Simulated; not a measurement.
The numbers below are computed, except where a source is named.
Species: Mt. Configuration: [Rn] 5f14 7s2 6d(up 4, down 3) (spins set by hand, not the high-spin state). Level of theory: scalar-relativistic Kohn-Sham, SCAN, spin-polarised, spherical densities, finite nucleus; meta-GGA in the generalised Kohn-Sham scheme; Fermi nuclear charge, rms radius 6.02 fm (estimated from 0.836 A^(1/3) + 0.57 fm) (a radial shooting solver on a logarithmic mesh with Libxc functionals).

Normalised radial functions P(r) = r R(r), r in bohr:

r	5f down	7s up	6d down
0.000631	0.0000	0.0349	0.0000
0.0007405	0.0000	0.0380	0.0000
0.000862	0.0000	0.0410	0.0000
0.001012	0.0000	0.0442	0.0000
0.001178	0.0000	0.0473	0.0000
0.001382	0.0000	0.0505	0.0000
0.001609	0.0000	0.0534	0.0001
0.001888	0.0000	0.0562	0.0001
0.002198	0.0000	0.0584	0.0002
0.002579	0.0000	0.0602	0.0002
0.003003	0.0000	0.0611	0.0004
0.003524	0.0000	0.0609	0.0005
0.004135	0.0000	0.0593	0.0008
0.004814	0.0000	0.0561	0.0012
0.005649	0.0001	0.0505	0.0018
0.006577	0.0001	0.0429	0.0026
0.007718	0.0002	0.0322	0.0039
0.008985	0.0003	0.0193	0.0057
0.01054	0.0006	0.0029	0.0084
0.01227	0.0010	-0.0148	0.0121
0.0144	0.0017	-0.0348	0.0175
0.01677	0.0029	-0.0537	0.0246
0.01968	0.0050	-0.0712	0.0347
0.02291	0.0083	-0.0829	0.0474
0.02688	0.0139	-0.0869	0.0644
0.03155	0.0231	-0.0791	0.0854
0.03673	0.0367	-0.0588	0.1086
0.0431	0.0585	-0.0239	0.1347
0.05018	0.0893	0.0190	0.1585
0.05888	0.1357	0.0668	0.1775
0.06855	0.1961	0.1039	0.1836
0.08044	0.2789	0.1209	0.1701
0.09365	0.3745	0.1053	0.1323
0.1099	0.4868	0.0522	0.0637
0.1279	0.5921	-0.0245	-0.0245
0.1501	0.6795	-0.1083	-0.1262
0.1762	0.7127	-0.1602	-0.2112
0.2051	0.6655	-0.1515	-0.2488
0.2407	0.5109	-0.0720	-0.2184
0.2802	0.2590	0.0493	-0.1167
0.3288	-0.0981	0.1736	0.0482
0.3828	-0.4759	0.2287	0.2150
0.4492	-0.8478	0.1797	0.3417
0.523	-1.1149	0.0377	0.3676
0.6137	-1.2524	-0.1519	0.2722
0.7145	-1.2409	-0.2968	0.0795
0.8384	-1.1079	-0.3442	-0.1846
0.9761	-0.9093	-0.2607	-0.4338
1.145	-0.6752	-0.0589	-0.6420
1.344	-0.4579	0.2000	-0.7632
1.565	-0.2905	0.4345	-0.7929
1.836	-0.1643	0.6151	-0.7476
2.138	-0.0877	0.6981	-0.6547
2.509	-0.0408	0.6925	-0.5317
2.921	-0.0176	0.6173	-0.4106
3.427	-0.0065	0.4911	-0.2933
3.99	-0.0022	0.3557	-0.1991
4.682	-0.0006	0.2262	-0.1223
5.451	-0.0001	0.1313	-0.0707
6.397	0.0000	0.0650	-0.0360
7.447	0.0000	0.0291	-0.0170
8.739	0.0000	0.0106	-0.0068

5f down: eigenvalue -50.198 eV, 1 radial node at r = 0.316 bohr, <r> = 0.774 bohr, 90 % of the charge inside 1.18 bohr. 7s up: eigenvalue -8.496 eV, 6 radial nodes at r = 0.0108, 0.0470, 0.122, 0.264, 0.540, 1.19 bohr, <r> = 2.69 bohr, 90 % of the charge inside 3.94 bohr. 6d down: eigenvalue -5.957 eV, 3 radial nodes at r = 0.123, 0.315, 0.751 bohr, <r> = 1.98 bohr, 90 % of the charge inside 3.08 bohr.

Time and hardware: the calculation behind this needed 0.36 s on one thread (processor not recorded).
